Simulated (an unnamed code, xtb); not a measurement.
One start relaxed at several levels (xtb for GFN2-xTB, else the unnamed code in def2-TZVP; the unnamed code runs restricted): CH6F2Si2 (intended: SMILES F[SiH](F)C[SiH3]), force-field geometry of the drawing.

```xyz
11

F     -0.6409     0.8021    -2.1639
Si    -0.6611     1.2863    -0.5484
F     -2.1821     0.9809     0.1134
C      0.6431     0.3503     0.4077
Si     0.3029    -1.4844     0.3215
H     -0.3772     2.7266    -0.4692
H      0.6284     0.6776     1.4675
H      1.6410     0.5603    -0.0288
H      1.3363    -2.2069     1.0776
H     -1.0171    -1.7685     0.9041
H      0.3268    -1.9243    -1.0816
```
Charge 0, spin multiplicity 1.

Bonds are judged by distance (1.2 times the sum of covalent radii, 1.32 for bridging hydrogen, 1.5 where pieces are held stiffly; atoms across a flat four-ring of two O, N, S or halogen bridges, and doubly bridged s-block atoms, are not joined).

| level | first stationary point | lowering from it (kcal/mol) | final structure | point group | C–Si bonds (Å) | F–Si bonds (Å) | C–H bonds (Å) | lowest mode (cm⁻¹) | rough cost (core-s, shared machine) |
|---|---|---|---|---|---|---|---|---|---|
| GFN2-xTB | minimum | 0.0 | same bonds | Cs | 1.878 to 1.913 | 1.601 | 1.090 | 42 | - |
| PBE | minimum | 0.0 | same bonds | Cs | 1.851 to 1.895 | 1.610 | 1.103 | 25 | 300 |
| PBE0 | minimum | 0.0 | same bonds | Cs | … | … | … | 28 | 400 |

Estimate the withheld PBE0 entries.


- PBE0, C–Si bonds (Å): 1.839 to 1.882
- PBE0, F–Si bonds (Å): 1.590
- PBE0, C–H bonds (Å): 1.096
